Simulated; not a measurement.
Saddle point of C$_{2}$H$_{7}$AlCl$_{2}$, closed shell (CH₃AlCl₂ ([CH3][Al]([Cl])[Cl]) + CH₄ → C₂H₆AlCl ([CH3][Al]([CH3])[Cl]) + HCl (still joined by a long Al–Cl bond); bonds formed: Al1–C6, Cl2–H5; bonds broken: H5–C6; bonds weakened to dative contacts: Al1–Cl2), PBE0-D4/def2-TZVP structure:

```
12
angstrom
Al 0.5599 -0.0871 0.3335
Cl -0.5976 1.4196 1.9072
C 1.1426 0.9825 -1.1714
Cl 1.9483 -1.1521 1.5159
H -1.1230 0.2723 1.2783
C -1.2215 -1.0414 0.2215
H 1.5149 0.3463 -1.9802
H 1.9585 1.6499 -0.8817
H 0.3309 1.5943 -1.5733
H -1.9139 -0.6173 -0.5093
H -1.7939 -1.4082 1.0800
H -0.8052 -1.9592 -0.2206
```

Energies are electronic, without zero-point energy. Barriers and step energies count from the start structure reached by relaxing down the imaginary mode; all methods use the PBE0-D4 structures, on which another method's saddle can fall below an end. Computed with an electronic-structure code (basis: def2-TZVPP, with def2-QZVPP for the basis limit); correlated methods freeze the cores. B3LYP uses VWN-RPA correlation. Extrapolation: Hartree–Fock as exp(−7.88 √X), correlation as X^−2.97.

| method | barrier (eV) | step energy (eV) |
| --- | --- | --- |
| SPW92 | 1.418 | 1.322 |
| PBE-D4 | 1.672 | 1.449 |
| BLYP-D4 | 1.852 | 1.520 |
| r2SCAN-D4 | 1.800 | 1.562 |
| B97M-V | ? | 1.612 |
| PBE0-D4 | 1.808 | 1.509 |
| B3LYP-D4 | ? | 1.565 |
| r2SCAN0-D4 | 1.894 | 1.586 |
| BHLYP-D4 | 2.126 | 1.639 |
| CAM-B3LYP-D4 | 1.982 | 1.561 |
| wB97X-V | 1.979 | 1.552 |
| wB97M-V | 1.953 | 1.529 |
| B2PLYP | 1.998 | 1.587 |
| PBE-QIDH | 1.923 | 1.558 |
| RPA on PBE | 1.952 | 1.501 |
| HF | 2.549 | 1.817 |
| MP2 | ? | 1.562 |
| CCSD | 2.071 | 1.575 |
| CCSD(T) | 1.981 | 1.544 |

Problem. Fill in the withheld barriers. (Judge from chemistry; the value comes from the calculation.)

Solution. Computed: B3LYP-D4 1.949; MP2 1.945; B97M-V 1.993 eV. Each is the energy of the saddle less that of the start structure, by the same method.

For comparison, the barrier by CCSD(T) at an estimated basis limit (MP2 extrapolated from triple and quadruple zeta, plus CCSD(T) − MP2 in triple zeta) is 1.996 eV.

T1 diagnostic: at most 0.009.

Labels in which every atom is bracketed show which atoms are joined, not bond orders.

For scale, one of the runs: CCSD(T)/def2-TZVPP, 286 basis functions, launched by `dft run in.yaml --threads 8 --pin off --events-out ev --progress --plain --max-ram 19148MiB`. Time: 71 s of wall clock on 8 CPU threads of an Intel Xeon Platinum 8488C; the host was shared. Peak host memory: 8.1 GiB.
